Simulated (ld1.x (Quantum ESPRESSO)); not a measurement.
# Logarithmic derivatives: Np, PAW

ld1.x (Quantum ESPRESSO) 7.5 input, shortened:

```
&input
   title='Np', zed=93., rel=1, dft='PBE', iswitch=3,
   config='[Rn] 5f4 6d2 7s1 7p0'
 /
 &inputp
   pseudotype=3, lpaw=.true., tm=.true., lloc=-2, rcloc=1.35,
   nlcc=.false.,
   which_augfun='BESSEL', rmatch_augfun=1.00
 /
8
6S  1  0   2.00   0.00  2.00  2.15  0.0
7S  2  0   1.00   0.00  2.00  2.15  0.0
6P  2  1   6.00   0.00  2.55  3.35  0.0
7P  3  1   0.00   0.00  2.55  3.35  0.0
6D  3  2   2.00   0.00  2.60  3.05  0.0
6D  3  2   0.00   3.80  2.60  3.05  0.0
5F  4  3   4.00   0.00  1.40  1.60  0.0
5F  4  3   0.00   4.55  1.40  1.60  0.0
 &test
   configts(1)='5f4 6s2 6p6 6d2 7s1 7p0'
 /
```

The phase is arctan(r·u′/u) with u = r·R(r), unwrapped; energies in Ry, scanned from -6 to 5 Ry. A pole is an energy at which the radial function vanishes at the test radius. The pseudo phase is shifted by a multiple of π to meet the all-electron one at the reference energy, and phase errors are pseudo minus all-electron; the curves can meet again beyond the range given. Levels narrower than the energy grid can be missing from the lists of poles. n/a: not evaluated, since a narrow level or a reset projector energy made the automatic matching unsafe.

```json
{"channel": "s", "radius (bohr)": "3.66", "reference energy (Ry)": "-0.29", "poles, all-electron": "0.92", "poles, pseudo": "0.91, 2.60", "unbroken range about the reference energy with phases within 0.05 rad": "n/a", "phase error 1 Ry above the reference energy (rad)": "n/a"}
{"channel": "p", "radius (bohr)": "3.66", "reference energy (Ry)": "-0.08", "poles, all-electron": "-1.66, 2.11", "poles, pseudo": "-1.65, -0.81, 0.87", "unbroken range about the reference energy with phases within 0.05 rad": "-0.5 to 0.1", "phase error 1 Ry above the reference energy (rad)": "-0.368"}
{"channel": "d", "radius (bohr)": "3.66", "reference energy (Ry)": "-0.13", "poles, all-electron": "0.33, 4.02", "poles, pseudo": "0.33, 4.02", "unbroken range about the reference energy with phases within 0.05 rad": "below 1.6", "phase error 1 Ry above the reference energy (rad)": "-0.005"}
{"channel": "f", "radius (bohr)": "3.66", "reference energy (Ry)": "-0.26", "poles, all-electron": "-0.22, 2.53", "poles, pseudo": "-0.22, 2.53", "unbroken range about the reference energy with phases within 0.05 rad": "the whole range", "phase error 1 Ry above the reference energy (rad)": "-0.000"}
```

The ghost test of this file was not conclusive. Its overlap operator is not positive definite in a basis up to 400 Ry (lowest eigenvalue p -0.50), so the file is unfit for use: the generalised eigenproblem breaks down once the basis is large enough, and its test numbers describe a broken file.

Phases in the s channel:

| E (Ry) | all-electron | pseudo |
| --- | --- | --- |
| -6.00 | 1.453 | 1.453 |
| -5.74 | 1.450 | 1.450 |
| -5.48 | 1.446 | 1.446 |
| -5.22 | 1.443 | 1.443 |
| -4.96 | 1.439 | 1.439 |
| -4.70 | 1.434 | 1.434 |
| -4.44 | 1.429 | 1.429 |
| -4.18 | 1.423 | 1.423 |
| -3.92 | 1.415 | 1.415 |
| -3.66 | 1.374 | 1.374 |
| -3.40 | -1.726 | -1.726 |
| -3.14 | -1.739 | -1.739 |
| -2.88 | -1.750 | -1.750 |
| -2.62 | -1.762 | -1.762 |
| -2.36 | -1.777 | -1.777 |
| -2.10 | -1.795 | -1.795 |
| -1.84 | -1.818 | -1.818 |
| -1.58 | -1.850 | -1.850 |
| -1.32 | -1.896 | -1.896 |
| -1.06 | -1.970 | -1.970 |
| -0.80 | -2.110 | -2.110 |
| -0.54 | -2.459 | -2.459 |
| -0.28 | -3.432 | -3.432 |
| -0.02 | -4.220 | -4.220 |
| 0.24 | -4.489 | -4.489 |
| 0.50 | -4.609 | -4.610 |
| 0.76 | -4.680 | -4.681 |
| 1.02 | -4.730 | -4.732 |
| 1.28 | -4.772 | -4.774 |
| 1.54 | -4.811 | -4.815 |
| 1.80 | -4.853 | -4.861 |
| 2.06 | -4.903 | -4.925 |
| 2.32 | -4.974 | -5.061 |
| 2.58 | -5.094 | -7.743 |
| 2.84 | -5.349 | -8.220 |
| 3.10 | -6.065 | -8.713 |
| 3.36 | -7.045 | -9.883 |
| 3.62 | -7.433 | -10.501 |
| 3.88 | -7.589 | -10.705 |
| 4.14 | -7.671 | -10.802 |
| 4.40 | -7.722 | -10.859 |
| 4.66 | -7.758 | -10.898 |
| 4.92 | -7.785 | -10.926 |

The calculation behind this took 2.2 s of wall time on one thread (processor not recorded).
